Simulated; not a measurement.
Reactions of FH₈N₃OSi₂ (`N[SiH](O)N[SiH](N)F`).

Gas-phase electronic energies from the program, PBE0-D4/def2-TZVP geometries. CBS: MP2 limit from def2 TZ/QZ plus the TZ coupled-cluster correction, frozen cores. This one scheme is used for every species. DFT in def2-TZVPP. For Ge outer-core shells are correlated without core-valence functions, which leaves a few kJ/mol of doubt a bond. Scalar relativity is left out up to krypton. One conformer a species, not always the lowest.

```tsv
reaction	CCSD(T)/CBS(def2) (kJ/mol)
`N[Si@H](O)N[Si@@H](N)F` + `C=S` → `N[SiH](O)C=S` + `N[SiH](N)F`	80
`N[Si@H](O)N[Si@@H](N)F` + CH₃SH → `CS[SiH](N)O` + `N[SiH](N)F`	?
`N[Si@H](O)N[Si@@H](N)F` + `[NH2][GeH2][SiH](N)O` → `N[Si@H](O)[Si@H](N)O` + `[NH2][GeH2][NH][SiH](N)F`	?
`N[Si@H](O)N[Si@@H](N)F` + `N[SiH2]N` → `N[SiH2]N[SiH](N)F` + `N[SiH](N)O`	3
`N[Si@H](O)N[Si@@H](N)F` + `[SiH3]S` → `N[SiH](O)S[SiH3]` + `N[SiH](N)F`	10
`N[Si@H](O)N[Si@@H](N)F` + `N[SiH](N)F` → `N[Si@H](F)N[Si@H](N)F` + `N[SiH](N)O`	7
`N[Si@H](O)N[Si@@H](N)F` + `CBO` → `CBO[SiH](N)F` + `N[SiH](N)O`	-21
`N[Si@H](O)N[Si@@H](N)F` + `[NH2][GeH2][NH2]` → `[NH2][GeH2][NH][SiH](N)F` + `N[SiH](N)O`	-5
```

(1) Fill in the missing values. (Best estimate.)

Largest T1 diagnostic: 0.016, for `C=S`.

Results:

(1) The program gave: `N[Si@H](O)N[Si@@H](N)F` + CH₃SH → `CS[SiH](N)O` + `N[SiH](N)F`: +20.0 kJ/mol; `N[Si@H](O)N[Si@@H](N)F` + `[NH2][GeH2][SiH](N)O` → `N[Si@H](O)[Si@H](N)O` + `[NH2][GeH2][NH][SiH](N)F`: +81.3 kJ/mol.

Wall times of runs on species here (4 to 15 atoms): PBE0-D4/def2-TZVPP single point (18 runs), 0.35 to 4.7 s each on 2 to 4 threads, plus one NVIDIA H100 GPU for 7 of the runs; PBE0-D4/def2-TZVP vibrational analysis (10 runs), 7.5 s to 2.8 min each on 2 to 4 threads. They ran on various AMD EPYC, Arm Neoverse and Intel Xeon processors (where recorded). Some hosts and some GPUs were shared, so the times are rough. The program was a development build.
